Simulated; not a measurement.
The hassium ion Hs+, configuration [Rn] 5f14 6d5 7s2.

Method: scalar-relativistic Kohn-Sham, LDA (Slater exchange, VWN5 correlation), spin-unpolarised, spherical densities, point nucleus; computed with a radial shooting solver on a logarithmic mesh with Libxc functionals.

Energy parts (hartree):
total: -42604.1261
kinetic: 55418.5126
electron-nucleus: -112706.9017
Hartree: 15301.5723
exchange-correlation: -617.3093

Orbitals (lengths in bohr, moments of r in powers of bohr; <r^-3> diverges for s and p1/2; r(max) is where P^2 peaks):
| orbital | occ. | eigenvalue (hartree) | <r^-3> | <1/r> | r(max) |
|---|---|---|---|---|---|
| 1s | 2 | -6432.688 | - | 173.7 | 0.005750 |
| 2s | 2 | -1286.759 | - | 40.88 | 0.03665 |
| 2p | 6 | -985.8895 | 97610 | 29.83 | 0.03348 |
| 3s | 2 | -341.2133 | - | 14.64 | 0.1056 |
| 3p | 6 | -260.6478 | 25290 | 11.65 | 0.1134 |
| 3d | 10 | -209.0276 | 2336 | 10.55 | 0.09360 |
| 4s | 2 | -95.46008 | - | 6.400 | 0.2341 |
| 4p | 6 | -69.41045 | 7216 | 5.264 | 0.2599 |
| 4d | 10 | -49.76076 | 625.1 | 4.724 | 0.2625 |
| 4f | 14 | -30.94058 | 146.3 | 4.375 | 0.2218 |
| 5s | 2 | -23.97711 | - | 3.013 | 0.4690 |
| 5p | 6 | -15.40044 | 2006 | 2.481 | 0.5346 |
| 5d | 10 | -8.37954 | 150.5 | 2.105 | 0.5904 |
| 5f | 14 | -1.94793 | 23.43 | 1.628 | 0.6701 |
| 6s | 2 | -4.26193 | - | 1.328 | 0.9490 |
| 6p | 6 | -2.10382 | 359.3 | 1.014 | 1.159 |
| 6d | 5 | -0.52771 | 13.63 | 0.6572 | 1.572 |
| 7s | 2 | -0.59030 | - | 0.4885 | 2.266 |

The highest occupied level is 6d at -14.360 eV. For comparison, the ionisation energy in NIST's Atomic Spectra Database is 18.2 eV (semi-empirical). In exact Kohn-Sham theory the highest level is minus the ionisation energy, but local and semilocal functionals leave it too shallow, through self-interaction and a potential that decays too fast; potentials with the right tail come closer. Summed over all electrons, <r^2> = 71.51 bohr^2, which gives a Langevin (diamagnetic) susceptibility term of -56.6 x 10^-6 cm^3/mol.

Beside tabulated values, note that spin-unpolarised runs miss the spin-polarisation part of the exchange energy of open shells, and scalar-relativistic runs lack spin-orbit coupling.

Cost: the calculation behind this took 0.28 s on one thread of Arm Neoverse N1. The host was shared, so the time is rough.
